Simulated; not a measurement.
Values are calculated unless marked as measured or tabulated.
Xe XXI, 34 electrons, occupied as [Ar] 3d10 4s2 4p4. Code: a radial shooting solver on a logarithmic mesh with Libxc functionals. Model: scalar-relativistic Kohn-Sham, PW91, spin-unpolarised, spherical densities, finite nucleus; Fermi nuclear charge, rms radius 4.7859 fm.

X-ray form factor f0, the Fourier transform of the density (f0(0) = 34):

| sin(theta)/lambda (1/angstrom) | f0 (electrons) |
|---|---|
| 0.05 | 33.911 |
| 0.1 | 33.647 |
| 0.15 | 33.217 |
| 0.2 | 32.634 |
| 0.25 | 31.916 |
| 0.3 | 31.084 |
| 0.4 | 29.169 |
| 0.5 | 27.072 |
| 0.6 | 24.954 |
| 0.8 | 21.070 |
| 1 | 17.891 |
| 1.25 | 14.734 |
| 1.5 | 12.156 |
| 2 | 8.354 |

Timing: the calculation behind this took 0.14 s on one thread (processor not recorded).
